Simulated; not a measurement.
Reactions of `C[Se][SiH2]S`.

Program: an electronic-structure code. Geometries: PBE0-D4/def2-TZVP. ΔE: electronic, gas phase. CCSD(T)/CBS is the MP2 limit (def2-TZVPP, def2-QZVPP) plus CCSD(T) − MP2 in def2-TZVPP, frozen cores. This one scheme is used for every species. Functionals use def2-TZVPP. Elements past krypton have def2 core potentials. For Hf, Mo, Se, Te outer-core shells are correlated without core-valence functions, which leaves a few kJ/mol of doubt a bond. Scalar relativity is left out up to krypton. One conformer a species, not always the lowest.

```json
{"reaction": "`C[Se][SiH2]S` + `[OH][AlH2]` → `[AlH2][O][SiH2]S` + `C[SeH]`", "CCSD(T)/CBS(def2) (kJ/mol)": "-50"}
{"reaction": "`C[Se][SiH2]S` + `BO` → `BO[SiH2]S` + `C[SeH]`", "CCSD(T)/CBS(def2) (kJ/mol)": "-19"}
{"reaction": "`C[Se][SiH2]S` + dimethylamine → `CN(C)[SiH2]S` + `C[SeH]`", "CCSD(T)/CBS(def2) (kJ/mol)": "10"}
{"reaction": "`C[Se][SiH2]S` + `C[Se][SiH3]` → `C[Se][SiH2][Se]C` + `[SiH3]S`", "CCSD(T)/CBS(def2) (kJ/mol)": "?"}
{"reaction": "`C[Se][SiH2]S` + `[OH][Mo]([OH])([F])([F])([F])[F]` → `C[O][Mo]([OH])([F])([F])([F])[F]` + `S[SiH2][SeH]`", "CCSD(T)/CBS(def2) (kJ/mol)": "13"}
{"reaction": "`C[Se][SiH2]S` + `C[O][Hf]([F])([Cl])[S]C` → `C[O][Hf]([F])([Cl])[Se]C` + `CS[SiH2]S`", "CCSD(T)/CBS(def2) (kJ/mol)": "-3"}
{"reaction": "`C[Se][SiH2]S` + `[AlH2][SiH2]Cl` → `C[Se][SiH2]Cl` + `[AlH2][SiH2]S`", "CCSD(T)/CBS(def2) (kJ/mol)": "-1"}
{"reaction": "`C[Se][SiH2]S` + `S[Si](Cl)(Cl)Cl` → `C[Se][SiH2]Cl` + `S[Si](S)(Cl)Cl`", "CCSD(T)/CBS(def2) (kJ/mol)": "?"}
{"reaction": "`C[Se][SiH2]S` + H₂Te → `S[SiH2][TeH]` + `C[SeH]`", "CCSD(T)/CBS(def2) (kJ/mol)": "?"}
{"reaction": "`C[Se][SiH2]S` + `O=C(O)O[SiH3]` → `C[Se][SiH2]O` + `O=C(S)O[SiH3]`", "CCSD(T)/CBS(def2) (kJ/mol)": "-2"}
```

Q: Fill in the missing values. (Estimate.)

A: The calculation gave: `C[Se][SiH2]S` + `C[Se][SiH3]` → `C[Se][SiH2][Se]C` + `[SiH3]S`: +2.8 kJ/mol; `C[Se][SiH2]S` + `S[Si](Cl)(Cl)Cl` → `C[Se][SiH2]Cl` + `S[Si](S)(Cl)Cl`: -2.5 kJ/mol; `C[Se][SiH2]S` + H₂Te → `S[SiH2][TeH]` + `C[SeH]`: +8.3 kJ/mol.

Largest T1 diagnostic: 0.025, for `[OH][Mo]([OH])([F])([F])([F])[F]`.

Wall times of runs on species here (3 to 14 atoms): PBE0-D4/def2-TZVPP single point (27 runs), 0.25 to 9 s each on 2 to 4 threads, plus one NVIDIA H100 GPU for 5 of the runs; PBE0-D4/def2-TZVP vibrational analysis (21 runs), 1.5 s to 4 min each on 2 to 4 threads, plus one NVIDIA H100 GPU for 3 of the runs. They ran on various AMD EPYC, Arm Neoverse and Intel Xeon processors (where recorded). Some hosts and some GPUs were shared, so the times are rough. The program was a development build.
